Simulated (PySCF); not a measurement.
Predicted microwave data (PBE0/pcSseg-1 in PySCF (dipole) on a GFN2-xTB geometry, gas phase) for one isomer of C7H13ClOSi:

- Rotational constants: A = 1192, B = 717.4, C = 522.5 MHz
- Dipole components: |μa| = 1.65 D, |μb| = 0.07 D, |μc| = 0.71 D
- Inertial defect: -161.35 u·Å²
- κ: -0.42

Question: Which candidate fits, each taken in the one conformer that was computed?
A. `[CH3:1]/[C:2](=[C:3](\[SiH3:4])[C:5](=[O:6])[Cl:7])[CH:8]([CH3:9])[CH3:10]` with C2–C3–C5–O6 -110°, C1–C2–C8–C9 -49°
B. `[CH3:1][SiH2:2]/[CH:3]=[C:4](/[Cl:5])[C:6](=[O:7])[CH:8]([CH3:9])[CH3:10]` with C1–Si2–C3–C4 -75°, C3–C4–C6–O7 1°, C4–C6–C8–C9 -83°
C. `[CH3:1][CH2:2][O:3][C@@H:4]1[CH:5]=[CH:6][C@@H:7]([Cl:8])[C@H:9]1[SiH3:10]` with C1–C2–O3–C4 -174°, C2–O3–C4–C5 -79°, O3–C4–C5–C6 -129°, C5–C6–C7–Cl8 -106°, C6–C7–C9–Si10 -145°, O3–C4–C9–C7 141°
D. `[CH3:1][C:2]#[C:3][CH2:4][Si@H:5]([CH2:6][Cl:7])[O:8][CH2:9][CH3:10]` with C3–C4–Si5–C6 -67°, C4–Si5–C6–Cl7 175°, C4–Si5–O8–C9 176°, Si5–O8–C9–C10 -153°

Answer: B. It is C[SiH2]/C=C(/Cl)C(=O)C(C)C, an asymmetric top, point group C1. The candidates at the same level (rigid rotor, commonest isotopes):

```csv
SMILES,A (MHz),B (MHz),C (MHz),μa (D),μb (D),μc (D),Δ (u·Å²),point group,rotor
C[SiH2]/C=C(/Cl)C(=O)C(C)C,1192,717.4,522.5,1.65,0.07,0.71,-161.35,C1,asymmetric top
CCO[C@@H]1C=C[C@@H](Cl)[C@H]1[SiH3],1690,576.0,462.2,1.93,1.29,0.08,-83.05,C1,asymmetric top
C/C(=C(\[SiH3])C(=O)Cl)C(C)C,1055,796.6,576.0,2.93,2.42,1.06,-235.94,C1,asymmetric top
CC#CC[Si@H](CCl)OCC,1265,461.3,353.1,0.47,0.79,0.53,-64.02,C1,asymmetric top
```

`CCO[C@@H]1C=C[C@@H](Cl)[C@H]1[SiH3]` has A 42 % too high; `CC#CC[Si@H](CCl)OCC` has B 36 % too low; `C/C(=C(\[SiH3])C(=O)Cl)C(C)C` has A 11 % too low. No structure here is proved a minimum.

Cost: 4 timed runs behind this (PBE0/pcSseg-1 NMR shielding; inputs of 23 atoms) needed 68 s to 2.5 min of wall time each, on one thread of Arm Neoverse N1 or Arm Neoverse V2. The hosts were shared with other jobs, which can slow a run.
